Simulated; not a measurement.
**Reading a saddle point**

A first-order saddle point of CH$_{8}$OSn, closed shell, PBE0-D4/def2-TZVP, with one imaginary mode of 1259i cm⁻¹:

```xyz
11
angstrom
Sn -0.5306 1.1357 0.1331
O -0.1364 -0.4747 1.5753
H -1.5729 1.0650 -1.2235
H -1.4354 1.9060 1.3779
H 0.9162 2.0070 -0.1089
H 0.2666 -0.8326 0.5440
C 0.4104 -0.9601 -0.9040
H 0.5035 -0.3427 2.2842
H 1.1325 -1.7535 -0.6687
H 0.9042 -0.3219 -1.6402
H -0.4583 -1.4283 -1.3691
```

Basis: def2-TZVPP and def2-QZVPP; cores frozen in the correlated methods. Filled d shells of the heavier atoms are correlated. Core potentials replace the inner electrons of the atoms past krypton. The def2 sets are not built for correlating such inner shells, so the correlated values are less sure here. Extrapolation: Hartree–Fock as exp(−7.88 √X), correlation as X^−2.97.

Problem. Which contacts change along the imaginary mode, and what lies on either side? (A judgement: the text doesn't fix the answer.)

Solution. Computed: The step is SnH₄O ([OH][SnH3]) + CH₄ → CH₆Sn ([CH3][SnH3]) + H₂O, with the molecules in contact on both sides. Shortening one way: Sn1–C7, O2–H6; lengthening the same way: Sn1–O2, H6–C7.
| pair | one side (Å) | saddle (Å) | other side (Å) |
| --- | --- | --- | --- |
| Sn1–C7 | 3.90 | 2.52 | 2.13 |
| O2–H6 | 2.61 | 1.16 | 0.96 |
| Sn1–O2 | 1.97 | 2.20 | 3.27 |
| H6–C7 | 1.09 | 1.46 | 3.96 |

Problem. Which side is lower, and how far does the saddle lie above each? (Judge from chemistry; the value comes from the calculation.)

Solution. By the calculation: The side with Sn1–O2, H6–C7 short is lower by 0.297 eV; the saddle lies 2.190 eV above it and 1.893 eV above the other (CCSD(T) at an estimated basis limit (MP2 extrapolated from triple and quadruple zeta, plus CCSD(T) − MP2 in triple zeta); electronic energies).

No T1 diagnostic of these runs exceeds 0.014.

Labels in which every atom is bracketed show which atoms are joined, not bond orders.

For scale, one of the runs: CCSD(T)/def2-TZVPP, 224 basis functions, launched by `dft run in.yaml --threads 4 --pin off --events-out ev --progress --plain --max-ram 9574MiB`. Time: 2.4 min of wall clock on 4 CPU threads of an Intel Xeon; the host was shared. Peak host memory: 4.1 GiB.
